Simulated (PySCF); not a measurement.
**What moves σ(Si)?**

GIAO PBE0/pcSseg-1 on GFN2-xTB geometries (PySCF 2.14.0 with density-fitted response routines, gas phase, non-relativistic):

```csv
SMILES,IAO charge (e) of Si,σ(Si) (ppm)
C=CC[C@@H](C)N([SiH3])C=C,0.731,399.5
C=CN([SiH3])[C@H](C)C(=C)C,0.729,400.4
C=CN([SiH3])CC,0.747,393.6
C=CN([SiH3])[C@H](C)C(F)(F)F,0.737,395.8
C=CN([SiH3])C(C)C,0.732,401.7
[H]/N=C/[C@@H](C)N([SiH3])C=C,0.751,390.1
C=CN([SiH3])[C@H](C)C1CC1,0.730,400.4
C=CN([SiH3])[C@@H](C)C(F)F,0.736,396.6
C=CN([SiH3])[C@@H](C)CC,0.730,399.4
C=CN([SiH3])[C@@H](C)C(C)C,0.729,399.6
C#C[C@H](C)N([SiH3])C=C,0.733,402.7
```

**Question.** Fit σ(Si) as a line in the IAO charge of Si. How well does it hold?

**Answer.** σ = 734.6 − 457.7 x, with x in e; correlation -0.90, rms deviation 1.5 ppm, largest 3.6 ppm at `C#C[C@H](C)N([SiH3])C=C`. A charge says how many electrons sit at the atom, not how easily they circulate, so such a line holds only within like compounds.

**Question.** A further member, `C=CN([SiH3])[C@@H](C)CC#N`, has x = 0.732. What does the line predict, and what does the calculation give?

**Answer.** The line gives 399.6 ppm; the calculation 399.5 ppm, a difference of -0.1 ppm, within the usual scatter of the fit.

Time and hardware: 12 timed runs behind this (PBE0/pcSseg-1 NMR shielding; inputs of 17 to 26 atoms) needed 23 to 97 s of wall time each (median 39 s), on one thread of various Arm Neoverse and Intel Xeon processors. The hosts were shared with other jobs.
